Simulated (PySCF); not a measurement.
**NMR parameters of SnMe3(OSiMe3)**

SnMe3(OSiMe3), C6H18OSiSn, point group C1.

Cartesian coordinates in Å; atom numbers follow the order of the lines, from 1:
```xyz
27

Sn    0.527    0.894    1.398
C     0.417    0.326    3.460
H    -0.635    0.258    3.770
H     0.933    1.062    4.094
H     0.893   -0.655    3.594
C     2.539    0.929    0.644
H     3.187    1.499    1.326
H     2.570    1.396   -0.350
H     2.921   -0.099    0.567
C    -0.570    2.680    0.932
H    -1.645    2.485    1.052
H    -0.379    2.980   -0.108
H    -0.278    3.504    1.600
O    -0.428   -0.591    0.470
Si   -0.677   -1.076   -1.094
C    -1.617    0.246   -2.051
C    -1.680   -2.660   -1.044
C     0.963   -1.401   -1.963
H    -1.826   -0.081   -3.082
H    -1.046    1.187   -2.109
H    -2.581    0.468   -1.566
H    -2.642   -2.496   -0.533
H    -1.890   -3.040   -2.057
H    -1.136   -3.443   -0.491
H     1.571   -0.485   -2.043
H     1.555   -2.151   -1.415
H     0.799   -1.781   -2.984
```

GIAO calculations in PySCF on the PBE0-D3(BJ)/def2-SVP structure: isolated species, scalar relativity only through the core potential, equivalent atoms averaged; basis pcSseg-1 (def2-TZVP on Sn).

Q: Give the isotropic shieldings (ppm) with PBE0, wB97X-D.

A: 
```
                              atoms                        environment   PBE0  wB97X-D
                               Si15           silicon bonded to 3 C, O  338.0    339.6
                                O14            oxygen bonded to Si, Sn  273.7    279.3
                        C16/C17/C18           carbon bonded to Si, 3 H  181.0    181.1
                          C2/C6/C10           carbon bonded to Sn, 3 H  186.9    187.9
      H3/H4/H5/H7/H8/H9/H11/H12/H13  hydrogen on a carbon bonded to Sn  31.00    31.14
H19/H20/H21/H22/H23/H24/H25/H26/H27  hydrogen on a carbon bonded to Si  31.28    31.39
                 HOMO–LUMO gap (eV)                                  –   7.73    11.33
```

Q: And the chemical shifts, against references computed in the same way?

A: 
```
                        atoms  nucleus, reference  PBE0  wB97X-D
                         Si15           29Si, TMS  14.0     13.3
                          O14            17O, H2O  60.9     53.9
                  C16/C17/C18            13C, TMS   3.4      3.4
                    C2/C6/C10            13C, TMS  -2.5     -3.3
H3/H4/H5/H7/H8/H9/H11/H12/H13             1H, TMS  0.27     0.24
```

Q: Which part of the shielding of Si15 depends on the functional?

A: Diamagnetic: PBE0 884, wB97X-D 884 ppm; paramagnetic: PBE0 -546, wB97X-D -544 ppm. The diamagnetic part, set mainly by inner electrons, hardly moves; the paramagnetic part goes with low-lying magnetically allowed excitations and carries the spread.

Sn is described by an effective core potential, so it has no shielding of its own here; spin–orbit effects on the atoms bonded to it, which can be large, are absent, and the values of these neighbours are rough. Experimental scales use liquid or dissolved standards, which lie at an offset from isolated H2O (liquid H2O: subtract about 36 ppm).

Wall times with 27 atoms in the input: wB97X-D/pcSseg-1 Sn:def2-TZVP NMR shielding, 43 s; PBE0/pcSseg-1 Sn:def2-TZVP NMR shielding, 46 s. They ran on 2 threads of AMD EPYC 9R45. This isn't a like-for-like benchmark. The hosts were shared, so the times are rough.
